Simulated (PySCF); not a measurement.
## Static response to an electric field

Species: C8H8FN.
Cartesian coordinates in Å at the PBE0-D3(BJ)/def2-SVP level; atoms count from 1:
```
atom  x, y, z in Å
C1    -2.7811    0.5593    0.2338
N2    -2.5155   -0.6940   -0.4133
C3    -1.3404   -1.1305   -0.6137
C4    -0.0192   -0.5288   -0.3126
C5     0.2581    0.8415   -0.4349
C6     1.5254    1.3444   -0.1556
C7     2.5234    0.4685    0.2546
F8     3.7333    0.9456    0.5332
C9     2.2910   -0.8979    0.3661
C10    1.0245   -1.3863    0.0679
H11   -3.0085    1.3307   -0.5226
H12   -1.9675    0.9414    0.8775
H13   -3.6914    0.4558    0.8450
H14   -1.2747   -2.1361   -1.0651
H15   -0.5157    1.5264   -0.7834
H16    1.7546    2.4067   -0.2569
H17    3.1047   -1.5561    0.6753
H18    0.8327   -2.4604    0.1383
```

Level: CAM-B3LYP/def2-SVPD (PySCF), static field, nuclei fixed, core orbitals frozen in the response. The polarisability tensor in these axes (au):

```
x   138.19  -0.63   8.38
y    -0.63 103.25  -0.11
z     8.38  -0.11  65.64
```

**Question.** Diagonalise the tensor; give its mean and Δα, where Δα² is half the sum of the squared differences of the eigenvalues.

**Answer.** Principal values 64.68, 103.24 and 139.15 au; mean 102.36 au = 15.17 Å³ = 16.88 × 10⁻⁴⁰ C²·m²/J; Δα = 64.51 au (63 % of the mean).

**Question.** What is the dipole moment, and where does it point?

**Answer.** (0.63, 0.46, 0.16) D, 0.80 D in size, pointing from the negative to the positive side. Measured along this direction, the outermost atoms are H13, N2 and H14 at the negative end and F8 at the positive end.

**Question.** What would n − 1 = 2πNα be for an ideal gas of these molecules at 298.15 K and 1 atm, electronic part alone?

**Answer.** N = p/kT = 2.4615 × 10¹⁹ cm⁻³, so n − 1 = 2π × N × 15.17 × 10⁻²⁴ cm³ = 2346 × 10⁻⁶ at long wavelengths.

**Question.** Rayleigh depolarisation ratio (linearly polarised light, static tensor)?

**Answer.** ρ = 3Δα²/(45ᾱ² + 4Δα²) = 12484.3/(471463 + 16645.7) = 0.0256.

**Question.** Find the Langevin capture rate constant for O2+ (31.990 u) meeting this molecule (137.064 u), k = 2.342 × 10⁻⁹ cm³/s × √(α in Å³ / reduced mass in u).

**Answer.** The reduced mass is 25.94 u, so k = 1.79 × 10⁻⁹ cm³/s. The formula leaves out the permanent dipole, which adds to the capture rate.

The structure is a single PBE0-D3(BJ)/def2-SVP conformer in the gas phase; no vibrational or solvent corrections.

Time and hardware: the TDDFT CAM-B3LYP/def2-SVPD run behind this (18 atoms in its input) took 9.9 min on one thread of Arm Neoverse V2, with a peak memory of 1.4 GiB. The host was shared, so the time is rough.
